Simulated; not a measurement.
Values are calculated unless marked as measured or tabulated.
Correlation energies from several functionals, in hartree. Species: Ar16+ [He]; Ar [Ar]; Ra+ [Rn] 7s1. Code: a radial shooting solver on a logarithmic mesh with Libxc functionals. Model: non-relativistic Kohn-Sham, exchange-only LDA, spin-polarised, spherical densities, point nucleus. Every spin shell is full or empty, so the densities are truly spherical. Functionals are evaluated on that one density, not self-consistently.

PW92: Ar16+ -0.23598; Ar -1.4215; Ra+ -9.1453
PZ: Ar16+ -0.23654; Ar -1.4195; Ra+ -9.1561
Wigner: Ar16+ -0.11088; Ar -0.92919; Ra+ -4.6783
Chachiyo: Ar16+ -0.23409; Ar -1.3957; Ra+ -9.0489
LYP: Ar16+ -0.050039; Ar -0.75078; Ra+ -4.7314
AM05: Ar16+ -0.20565; Ar -1.2911; Ra+ -8.6296
TPSS: Ar16+ -0.049117; Ar -0.70612; Ra+ -5.3976
revTPSS: Ar16+ -0.051011; Ar -0.72348; Ra+ -5.4424
SCAN: Ar16+ -0.044901; Ar -0.69134; Ra+ -5.4391
Tao-Mo: Ar16+ -0.033482; Ar -0.64738; Ra+ -5.2839

Timing: 3 timed runs behind this took 0.1 to 0.38 s of wall time each, on one thread (processor not recorded).
